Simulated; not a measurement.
Question: Species: Cf+. Configuration: [Rn] 5f10 7p1 (not the ground configuration). All-electron calculation, Dirac Kohn-Sham, PBE, spin-unpolarised, spherical densities, finite nucleus; open shells fill j = l - 1/2 first; Fermi nuclear charge, rms radius 5.84 fm (estimated from 0.836 A^(1/3) + 0.57 fm). Program: a radial shooting solver on a logarithmic mesh with Libxc functionals. Some entries of the table are withheld. Estimate them.

| orbital | occ. | eigenvalue (eV) | r(max) (bohr) |
|---|---|---|---|
| 1s1/2 | 2 | -135114.0 | 0.007213 |
| 2s1/2 | 2 | -25865.62 | 0.04398 |
| 2p1/2 | 2 | -25032.45 | (1) |
| 2p3/2 | 4 | -19766.63 | (2) |
| 3s1/2 | 2 | -6663.727 | 0.1246 |
| 3p1/2 | 2 | -6275.120 | 0.1148 |
| 3p3/2 | 4 | -5041.824 | 0.1340 |
| 3d3/2 | 4 | -4426.629 | 0.1025 |
| 3d5/2 | 6 | -4186.004 | 0.1075 |
| 4s1/2 | 2 | -1763.168 | 0.2764 |
| 4p1/2 | 2 | -1582.915 | 0.2716 |
| 4p3/2 | 4 | -1251.254 | 0.3081 |
| 4d3/2 | 4 | -965.2112 | 0.2949 |
| 4d5/2 | 6 | -905.6760 | 0.3050 |
| 4f5/2 | 6 | -528.8441 | 0.2557 |
| 4f7/2 | 8 | -512.5292 | 0.2600 |
| 5s1/2 | 2 | -406.5149 | 0.5649 |
| 5p1/2 | 2 | -332.9309 | (3) |
| 5p3/2 | 4 | -248.7385 | (4) |
| 5d3/2 | 4 | -140.7358 | 0.6916 |
| 5d5/2 | 6 | -128.2304 | 0.7148 |
| 6s1/2 | 2 | -63.4258 | 1.191 |
| 6p1/2 | 2 | -41.8215 | 1.293 |
| 6p3/2 | 4 | -28.9088 | 1.509 |
| 5f5/2 | 6 | -12.3972 | 0.8644 |
| 5f7/2 | 4 | -10.7841 | 0.8829 |
| 7p1/2 | 1 | -6.5325 | 3.851 |
| 7p3/2 | 0 | -5.4577 | 4.511 |

Answer: 
(1) 2p1/2 r(max) (bohr): 0.03075
(2) 2p3/2 r(max) (bohr): 0.04050
(3) 5p1/2 r(max) (bohr): 0.5772
(4) 5p3/2 r(max) (bohr): 0.6505

Time and hardware: the run behind this took 0.2 s of wall time on one thread (processor not recorded).
